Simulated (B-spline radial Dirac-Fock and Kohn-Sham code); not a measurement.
Level of theory: Dirac-Fock (average of configuration) total-energy differences with a finite nucleus, the Breit interaction including its frequency dependence, and self-energy and vacuum-polarisation corrections; an atomic code on a B-spline grid. Free atoms and ions in their tabulated ground configurations, energies from the vacuum level.

Problem. Order these levels by binding energy, lowest first.
A. Nd 4d3/2
B. Ir⁶⁺ 5p3/2
C. Ba⁶⁺ 4d3/2
D. Pu⁵⁺ 5d3/2
E. Sm⁺ 4d3/2
F. Ag⁵⁺ 4p3/2

Solution. A (128.4 eV), B (139.1 eV), F (144.0 eV), E (148.7 eV), C (172.6 eV), D (184.7 eV).

Values without a named source are computed, but for edge energies of neutral atoms, which are taken from tables.
